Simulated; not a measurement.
Effect of the nuclear size on the radium ion Ra53+, [Ar] 3d10 4s2 4p5. Method: Dirac Kohn-Sham, relativistic LDA (MacDonald-Vosko exchange, VWN5 correlation), spin-unpolarised, spherical densities, finite nucleus; open shells fill j = l - 1/2 first; Fermi nuclear charge, rms radius 5.7211 fm; computed with a radial shooting solver on a logarithmic mesh with Libxc functionals. The rms radius is varied about that value; shifts are against it.

rms radius (fm)  total energy shift (eV)  density at nucleus (e/bohr^3)  1s1/2 shift (meV)  2s1/2 shift (meV)  3p1/2 shift (meV)  4s1/2 shift (meV)  4p1/2 shift (meV)  4p3/2 shift (meV)  5s1/2 (empty) shift (meV)
4.8572                             -68.1                      4.746e+06             -26500              -4280              -54.3               -345              -18.6               17.5                       -155
5.5266                             -15.8                      4.444e+06              -6150               -994              -12.6              -80.1              -4.34               4.06                      -35.9
5.7211                                 0                      4.366e+06              0.000              0.000              0.000              0.000              0.000              0.000                      0.000
6.0129                              24.2                      4.256e+06               9420               1520               19.4                123               6.66              -6.21                       55.0
6.3447                              52.5                      4.141e+06              20400               3300               42.1                266               14.5              -13.5                        119

Slopes of the eigenvalues against <r^2> in GHz/fm^2, as finite differences over the two radii next to the reference (eigenvalue slopes, not the field-shift constants of lines): 1s1/2 671000, 2s1/2 108000, 3p1/2 1380, 4s1/2 8730, 4p1/2 474, 4p3/2 -442, 5s1/2 (empty) 3910.

Cost: 5 timed runs behind this needed 0.1 s of wall time each, on one thread (processor not recorded).
